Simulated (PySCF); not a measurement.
## Removal energies of Es⁷¹⁺ from EOM-IP-GCCSD

Reference: closed-shell Es⁷¹⁺, [Ar] 3d10; one electron is removed. Calculated with PySCF 2.14, two-component X2C-1e with screened spin-orbit coupling, an even-tempered Gaussian basis (17 s from 9.2 bohr⁻², ratio 2.6; 15 p from 12 bohr⁻², ratio 2.6; 10 d from 12 bohr⁻², ratio 2.6; 5 f from 12 bohr⁻², ratio 2.8); frozen [Ar]; the 94 highest virtual spinors dropped; of the others 70 kept and the rest restored at second order. No Breit or QED terms. Binding energies in eV.

```csv
level,Koopmans,second order,EOM-CCSD
3d3/2,9242.6,9241.8,9241.9
3d5/2,8969.2,8968.8,8968.8
```

For comparison, the ionisation energy of Es⁷¹⁺ is 8960 ± 60 eV (theoretical estimate listed by NIST; NIST Atomic Spectra Database, ionization energies).

Time and hardware: the PySCF run behind this took 3.5 s (wall time) on one thread of Arm Neoverse V1. The host was shared with other jobs, which can slow a run. Work shared with other runs, such as the integrals, isn't counted.
